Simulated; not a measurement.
Program: an electronic-structure code.

input.yaml

```yaml
crystal:
  periodic: [false, false, false]
  atoms:
    - { symbol: Si, position_ang: [0.0, 0.0, 0.0] }
    - { symbol: "N", position_ang: [0.0, 0.0, 2.17] }
    - { symbol: H, position_ang: [-0.877, -0.2713, 2.7] }
    - { symbol: H, position_ang: [0.877, 0.2713, 2.7] }
    - { symbol: O, position_ang: [1.5842, 0.0, -0.5594] }
    - { symbol: H, position_ang: [1.9006, -0.9521, -0.6761] }
    - { symbol: O, position_ang: [-0.7913, 1.3709, -0.5594] }
    - { symbol: H, position_ang: [-1.7491, 1.1401, -0.7818] }
    - { symbol: O, position_ang: [-0.7913, -1.3709, -0.5594] }
    - { symbol: H, position_ang: [-1.2459, -1.8365, 0.2129] }
    - { symbol: O, position_ang: [1.0384, 1.566, 0.6243] }
    - { symbol: H, position_ang: [1.8153, 1.2522, 1.1883] }
    - { symbol: H, position_ang: [0.6741, 1.0166, 1.7475] }
basis:
  gaussian: { orbitals: def2-SVP }
hamiltonian:
  xc: revpbe
  dispersion: d4
neb:
  order_check: false
  images: 5
  f_tol: 0.05
  max_iterations: 8
  final_atoms:
    - { symbol: Si, position: [0.0, 0.0, 0.0] }
    - { symbol: "N", position: [0.0, 0.0, 2.17] }
    - { symbol: H, position: [-0.877, -0.2713, 2.7] }
    - { symbol: H, position: [0.877, 0.2713, 2.7] }
    - { symbol: O, position: [1.5842, 0.0, -0.5594] }
    - { symbol: H, position: [1.9006, -0.9521, -0.6761] }
    - { symbol: O, position: [-0.7913, 1.3709, -0.5594] }
    - { symbol: H, position: [-1.7491, 1.1401, -0.7818] }
    - { symbol: O, position: [-0.7913, -1.3709, -0.5594] }
    - { symbol: H, position: [-1.2459, -1.8365, 0.2129] }
    - { symbol: O, position: [1.0384, 1.566, 0.6243] }
    - { symbol: H, position: [1.8153, 1.2522, 1.1883] }
    - { symbol: H, position: [0.6741, 1.0166, 1.7475] }
  initial_path: idpp
```

Launched with:

```bash
$ dft run input.yaml --threads 4 --pin off --max-ram 5120MiB --backend cpu --events-out ev --progress --plain --runs-dir out
```

Question: What does the program answer?

Answer: The input was rejected before any iteration.

```
Error: 13 input errors — fix all and re-run
  1. invalid value for `neb.final_atoms`: atom 0 takes position alone, and under basis.gaussian position_ang alone
  2. invalid value for `neb.final_atoms`: atom 1 takes position alone, and under basis.gaussian position_ang alone
  3. invalid value for `neb.final_atoms`: atom 2 takes position alone, and under basis.gaussian position_ang alone
  4. invalid value for `neb.final_atoms`: atom 3 takes position alone, and under basis.gaussian position_ang alone
  5. invalid value for `neb.final_atoms`: atom 4 takes position alone, and under basis.gaussian position_ang alone
  6. invalid value for `neb.final_atoms`: atom 5 takes position alone, and under basis.gaussian position_ang alone
  7. invalid value for `neb.final_atoms`: atom 6 takes position alone, and under basis.gaussian position_ang alone
  8. invalid value for `neb.final_atoms`: atom 7 takes position alone, and under basis.gaussian position_ang alone
  9. invalid value for `neb.final_atoms`: atom 8 takes position alone, and under basis.gaussian position_ang alone
 10. invalid value for `neb.final_atoms`: atom 9 takes position alone, and under basis.gaussian position_ang alone
 11. invalid value for `neb.final_atoms`: atom 10 takes position alone, and under basis.gaussian position_ang alone
 12. invalid value for `neb.final_atoms`: atom 11 takes position alone, and under basis.gaussian position_ang alone
 13. invalid value for `neb.final_atoms`: atom 12 takes position alone, and under basis.gaussian position_ang alone
```

Run time: the revPBE-D4/def2-SVP path search behind this (13 atoms in its input) lasted 0.02 s of wall time on 4 threads of AMD EPYC 9R45 (Zen 5). The host was shared, so the time is rough. The program was a development build.
